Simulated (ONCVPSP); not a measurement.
**Building the ONCV potential for aluminium (Al) (PBE, scalar-relativistic).**

ONCVPSP 4.0.1 was run on this input:

```
# ATOM AND REFERENCE CONFIGURATION
# atsym  z   nc   nv     iexc    psfile
  Al 13.00    3    2        4      upf
#
#   n    l    f
    1    0    2.00
    2    0    2.00
    2    1    6.00
    3    0    2.00
    3    1    1.00
#
# PSEUDOPOTENTIAL AND OPTIMIZATION
# lmax
    1
#
#   l,   rc,      ep,       ncon, nbas, qcut
    0    1.55    0.00    3    7    5.30
    1    1.90    0.00    4    7    3.50
#
# LOCAL POTENTIAL
# lloc, lpopt,  rc(5),   dvloc0
    4    5    1.20   -1.00
#
# VANDERBILT-KLEINMAN-BYLANDER PROJECTORs
# l, nproj, debl
    0    2    2.10
    1    2    2.80
#
# MODEL CORE CHARGE
# icmod, fcfact, rcfact
    1    0.25    0.00
#
# LOG DERIVATIVE ANALYSIS
# epsh1, epsh2, depsh
   -2.00    5.00    0.02
#
# OUTPUT GRID
# rlmax, drl
    6.00    0.01
#
# TEST CONFIGURATIONS
# ncnf
    4
# nvcnf
#   n    l    f
    2
    3    0    2.00
    3    1    0.00
#
    2
    3    0    1.00
    3    1    0.00
#
    2
    3    0    2.00
    3    1    0.50
#
    2
    3    0    1.00
    3    1    2.00
#
```

Command:

```bash
oncvpsp.x < Al.dat > Al.out
```

The program printed (shortened: citation, most of the input echo, consistency checks and plot data are left out):

```
ONCVPSP  (Optimized Norm-Conservinng Vanderbilt PSeudopotential)
scalar-relativistic version 4.0.1

#   n    l    f        energy (Ha)
    1    0    2.00    -5.5533531E+01
    2    0    2.00    -3.9749958E+00
    2    1    6.00    -2.5593353E+00
    3    0    2.00    -2.8491419E-01
    3    1    1.00    -9.9667823E-02

Reference configufation results
  iterations    25
  all-electron total energy (Ha)   -2.42684666D+02

Begin loop to  construct optimized pseudo wave functions
and semi-local pseudopoentials for all angular momenta

   Wellstate for l =  0  n =  4
     eigenvalue =   1.8151
     asymptotic potential =   2.3151
     half-point radius =  2.6454

Calculating optimized projector #   1

 for l=   0

    Fraction of norm inside rc  0.138929
    Optimizing pswf for qcut=   5.31 a_B^-1,  ecut=  14.11 Ha
    Residual kinetic energy error=  6.98D-05 Ha

    Energy error per electron        Cutoff
         Ha          eV             Ha
         0.01000     0.27211        3.45
         0.00100     0.02721        5.65
         0.00010     0.00272        8.73
         0.00001     0.00027       88.39

Calculating optimized projector #   2

 for l=   0

    Fraction of norm inside rc  0.201483
    Optimizing pswf for qcut=   5.31 a_B^-1,  ecut=  14.11 Ha
    Residual kinetic energy error=  4.71D-03 Ha

    Energy error per electron        Cutoff
         Ha          eV             Ha
         0.01000     0.27211       11.38
         0.00100     0.02721       35.54
         0.00010     0.00272       96.07
         0.00001     0.00027      125.84

   Wellstate for l =  1  n =  5
     eigenvalue =   2.7003
     asymptotic potential =   3.2003
     half-point radius =  3.6164

Calculating optimized projector #   1

 for l=   1

    Fraction of norm inside rc  0.127298
    Optimizing pswf for qcut=   3.50 a_B^-1,  ecut=   6.12 Ha
    Residual kinetic energy error=  6.48D-05 Ha

    Energy error per electron        Cutoff
         Ha          eV             Ha
         0.01000     0.27211        1.26
         0.00100     0.02721        2.06
         0.00010     0.00272        4.78
         0.00001     0.00027       35.91

Calculating optimized projector #   2

 for l=   1

    Fraction of norm inside rc  0.144324
    Optimizing pswf for qcut=   3.50 a_B^-1,  ecut=   6.12 Ha
    Residual kinetic energy error=  1.42D-02 Ha

    Energy error per electron        Cutoff
         Ha          eV             Ha
         0.01000     0.27211        7.63
         0.00100     0.02721       47.65
         0.00010     0.00272       57.64
         0.00001     0.00027       76.52

Construct Vanderbilt / Kleinmman-Bylander projectors

B matrix Hermiticity error, ll=   0
   1   2    8.9302E-05

  Orthonormal projector coefficients -8.9141E+00  2.8833E+00

B matrix Hermiticity error, ll=   1
   1   2   -7.1623E-05

  Orthonormal projector coefficients  4.0051E+00  8.0288E-01

Model core correction analysis
  based on d2Exc/dn_idn_j

d2excae - all-electron derivatives

   -1.153477D-02   -4.639074D-03
   -5.483383D-03   -2.262314D-03

d2excps - pseudofunction derivatives with no core correction

   -1.553150D-02   -6.543712D-03
   -7.094686D-03   -2.984368D-03

rms 2nd derivative error    2.383228E-03

Polynomial model core charge

d2excps - pseudofunction derivatives with core correction

   -1.302764D-02   -5.301735D-03
   -6.147242D-03   -2.523045D-03

rms 2nd derivative error    8.911333E-04

Pseudoatom total energy   -1.958650

Diagnostic tests using Vanderbilt-Kleinman-Bylander pseudopotentials
  1 or more projectors used as specified by nproj input data

   l    rcore       rmatch      e in        delta e   norm test  slope test

   0   1.5532683   1.6004289  -0.2849142  -0.0000409   0.9999053   1.0002452
run_diag: lschvkbbe ERROR   2   1   0  60  1.81508582E+00  1.58357724E+00
   0   1.5532683   1.6004289   1.8150858  -0.2315086   0.1669992   0.2178084

   1   1.9036093   1.9614070  -0.0996678   0.0000010   1.0000129   1.0000098
   1   1.9036093   1.9614070   2.7003322   0.0000048   1.0001615   1.0001615

 Testing for bound ghosts
   n   l    E NL Schr. Eq   E Basis Diag.   E Cutoff

       0                       -4.299636    107.49  WARNING - GHOST(-)
   1   0       -0.284955       -0.248481    107.49

   2   1       -0.099667       -0.065047     60.64

 Testing for highly-localized positive-energy ghosts
       l    <radius>/rc     E Basis Diag.   E Cutoff

Test configuration 0

   n   l     f        eae           eps        diff
   1   0  2.0000  -55.53353116
   2   0  2.0000   -3.97499583
   2   1  6.0000   -2.55933530
   3   0  2.0000   -0.28491419   -0.28495513   -4.09D-05
   3   1  1.0000   -0.09966782   -0.09966682    1.01D-06

    Total energies and differences
      AE_ref= -2.42684666D+02  AE_tst= -2.42684666D+02  dif=  0.00D+00
      PS_ref= -1.95865045D+00  PS_tst= -1.95865045D+00  dif=  1.78D-15
      PSP excitation error= -1.78D-15

Test configuration 1

   n   l     f        eae           eps        diff
   1   0  2.0000  -55.84548693
   2   0  2.0000   -4.28139008
   2   1  6.0000   -2.86614977
   3   0  2.0000   -0.54427607   -0.54416664    1.09D-04

    Total energies and differences
      AE_ref= -2.42684666D+02  AE_tst= -2.42472946D+02  dif=  2.12D-01
      PS_ref= -1.95865045D+00  PS_tst= -1.74694355D+00  dif=  2.12D-01
      PSP excitation error=  1.39D-05

Test configuration 2

   n   l     f        eae           eps        diff
   1   0  2.0000  -56.31071886
   2   0  2.0000   -4.73212529
   2   1  6.0000   -3.31704612
   3   0  1.0000   -0.87271849   -0.87095505    1.76D-03

    Total energies and differences
      AE_ref= -2.42684666D+02  AE_tst= -2.41766424D+02  dif=  9.18D-01
      PS_ref= -1.95865045D+00  PS_tst= -1.04111889D+00  dif=  9.18D-01
      PSP excitation error=  7.10D-04

Test configuration 3

   n   l     f        eae           eps        diff
   1   0  2.0000  -55.67649395
   2   0  2.0000   -4.11605573
   2   1  6.0000   -2.70055887
   3   0  2.0000   -0.40769662   -0.40769711   -4.87D-07
   3   1  0.5000   -0.20951108   -0.20949541    1.57D-05

    Total energies and differences
      AE_ref= -2.42684666D+02  AE_tst= -2.42608023D+02  dif=  7.66D-02
      PS_ref= -1.95865045D+00  PS_tst= -1.88200686D+00  dif=  7.66D-02
      PSP excitation error=  1.68D-07

Test configuration 4

   n   l     f        eae           eps        diff
   1   0  2.0000  -55.60231378
   2   0  2.0000   -4.04183156
   2   1  6.0000   -2.62575839
   3   0  1.0000   -0.31508232   -0.31496173    1.21D-04
   3   1  2.0000   -0.12285761   -0.12281255    4.51D-05

    Total energies and differences
      AE_ref= -2.42684666D+02  AE_tst= -2.42495805D+02  dif=  1.89D-01
      PS_ref= -1.95865045D+00  PS_tst= -1.76979261D+00  dif=  1.89D-01
      PSP excitation error=  3.74D-06
```

Note: ghosts flagged at negative energy: s at -117.0 eV; no localised positive-energy state flagged. A true bound ghost makes a file unfit for plane-wave use.

The run took about 2.1 s on one core of a shared server CPU.
